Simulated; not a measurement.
Tm+, configuration [Xe] 4f13 6s0.5 6p0.5 (fractional occupations, a model configuration). All-electron calculation, Dirac Kohn-Sham, PBE, spin-unpolarised, spherical densities, point nucleus; open shells are shared between the two j in proportion to 2j + 1. Program: a radial shooting solver on a logarithmic mesh with Libxc functionals.

Spin-orbit splittings of the eigenvalues, e(l+1/2) - e(l-1/2), with zeta = 2 splitting/(2l+1) and mean radii in bohr:

| shell | occ. | splitting (eV) | zeta (eV) | <r> j=l-1/2 | <r> j=l+1/2 |
|---|---|---|---|---|---|
| 2p | 6 | 980.3 | 653.5 | 0.07008 | 0.07747 |
| 3p | 6 | 207.0 | 138.0 | 0.2103 | 0.2241 |
| 3d | 10 | 45.23 | 18.09 | 0.1973 | 0.2016 |
| 4p | 6 | 46.71 | 31.14 | 0.5062 | 0.5381 |
| 4d | 10 | 8.495 | 3.398 | 0.5652 | 0.5765 |
| 4f | 13 | 1.197 | 0.3421 | 0.7932 | 0.8149 |
| 5p | 6 | 5.724 | 3.816 | 1.390 | 1.504 |
| 5d | 0 | 0.2950 | 0.1180 | 2.697 | 2.794 |
| 6p | 0.5 | 0.4436 | 0.2957 | 4.489 | 4.769 |

Run time: the calculation behind this took 0.33 s of wall time on one thread of Intel Xeon Platinum 8259CL. The host was shared, so the time is rough.
